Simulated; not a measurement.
A set of 12 reactions (atomization), with CCSD(T)/CBS values in kJ/mol:

```
                                                               reaction       ΔE
                           `[BH]1C=[CH][AlH]1` → Al• + B• + 2 C• + 4 H•   2921.0
`[CH3][Zn][S][Si](Cl)(Cl)Cl` → C• + 3 Cl• + 3 H• + S• + Si• + Zn (atom)   3266.6
                `C=C[SiH2]O[SiH](F)F` → 2 C• + 2 F• + 6 H• + O• + 2 Si•   5363.0
                          `C=[C]1C[CH2][Zn]1` → 4 C• + 6 H• + Zn (atom)   4074.7
                               `[NH2][Al][Cl]`• → Al• + Cl• + 2 H• + N•   1534.9
                                  `N=C=C(O)O` → 2 C• + 3 H• + N• + 2 O•   3254.3
                         `[SeH]C1O[SiH2]1` → C• + 4 H• + O• + Se• + Si•   2636.5
                       `[CH3][Zn][CH]=N` → 2 C• + 5 H• + N• + Zn (atom)   3035.7
        `C[CH2][In-]([CH2]C)([CH2]C)[O+](C)C` → 8 C• + 21 H• + In• + O•  11568.8
                         `C[Si]1(Cl)CS1` → 2 C• + Cl• + 5 H• + S• + Si•   3685.6
                               `O=C(O)O[SiH3]` → C• + 4 H• + 3 O• + Si•   3554.8
                          `[F][Al]1[CH]=[N]1` → Al• + C• + F• + H• + N•   1906.4
```

Gas-phase electronic energies from the program, PBE0-D4/def2-TZVP geometries. CCSD(T)/CBS adds triple-zeta CCSD(T) − MP2 to the extrapolated MP2 energy (def2 sets, frozen cores). This one scheme is used for every species, atoms too. Functionals use def2-TZVPP. B3LYP here is the variant with VWN-RPA as its local correlation; programs differ in this. No spin–orbit coupling; open shells (•) take unrestricted orbitals. Spin–orbit coupling would lower the free atoms: a little for Al, B, C, Cl, F, O, S, Si; clearly for Se; strongly for In. def2 core potentials past Kr. Bonds to In, Se, Zn are less sure, by a few kJ/mol each and by 10 to 20 or more in all where they break to atoms, as the def2 sets lack core-valence functions. Scalar relativity is left out up to krypton. One conformer a species, not always the lowest. Close contacts that the SMILES don't draw, and that count in the energies: Cl···Zn 2.90 Å in `[CH3][Zn][S][Si](Cl)(Cl)Cl`.

Task: Give the mean, mean absolute and largest difference (level minus CCSD(T)/CBS, kJ/mol) for: PBE-D4, r2SCAN-D4, B3LYP-D4, ωB97X-V, ωB97M-V, r2SCAN, B3LYP, HF/def2-TZVPP, MP2/def2-TZVPP, CCSD/def2-TZVPP, HF/def2-QZVPP, MP2/def2-QZVPP, MP2/CBS(def2), CCSD/CBS(def2). (An estimate is asked.)

Result: Computed: 
| level | mean | mean absolute | largest |
| --- | --- | --- | --- |
| PBE-D4 | 86.7 | 86.7 | 195.3 |
| r2SCAN-D4 | 17.5 | 22.4 | 46.7 |
| B3LYP-D4 | -15.1 | 21.6 | -69.0 |
| ωB97X-V | 9.3 | 12.6 | 24.5 |
| ωB97M-V | 10.6 | 14.3 | 26.8 |
| r2SCAN | 11.3 | 21.2 | 41.2 |
| B3LYP | -54.2 | 54.3 | -145.4 |
| HF/def2-TZVPP | -1106.3 | 1106.3 | -2952.7 |
| MP2/def2-TZVPP | -22.6 | 27.8 | -164.5 |
| CCSD/def2-TZVPP | -175.8 | 175.8 | -384.6 |
| HF/def2-QZVPP | -1099.3 | 1099.3 | -2943.4 |
| MP2/def2-QZVPP | 41.7 | 45.2 | 77.8 |
| MP2/CBS(def2) | 85.3 | 85.3 | 127.3 |
| CCSD/CBS(def2) | -67.9 | 67.9 | -140.4 |

The largest T1 diagnostic in the set is 0.018, for Al• (customary mark 0.045).

CCSD(T)/CBS is a level of theory with its own doubt, and the functionals carry their triple-zeta basis error, so these figures describe this set and don't rank the functionals.

Wall times of runs on species here (5 to 31 atoms): PBE0-D4/def2-TZVPP single point (12 runs), 1.4 to 24 s each on 2 to 11 threads, plus one NVIDIA H100 GPU for 4 of the runs; B3LYP-D4/def2-TZVPP single point (12 runs), 2.2 to 24 s each on 2 to 11 threads, plus one NVIDIA H100 GPU for 4 of the runs; B97M-V/def2-TZVPP single point (7 runs), 2.7 to 14 s each on 2 to 11 threads, plus one NVIDIA H100 GPU for 2 of the runs; wB97M-V/def2-TZVPP single point (12 runs), 4 to 27 s each on 2 to 11 threads, plus one NVIDIA H100 GPU for 4 of the runs; PBE0-D4/def2-TZVP relaxation (12 runs), 15 s to 2.1 min each on 2 to 11 threads, plus one NVIDIA H100 GPU for 4 of the runs; PBE0-D4/def2-TZVP vibrational analysis (6 runs), 38 s to 3.1 min each on 2 threads, plus one NVIDIA H100 GPU for one of the runs. They ran on various AMD EPYC, Arm Neoverse and Intel Xeon processors (where recorded). Some hosts and some GPUs were shared, and the program was a development build.
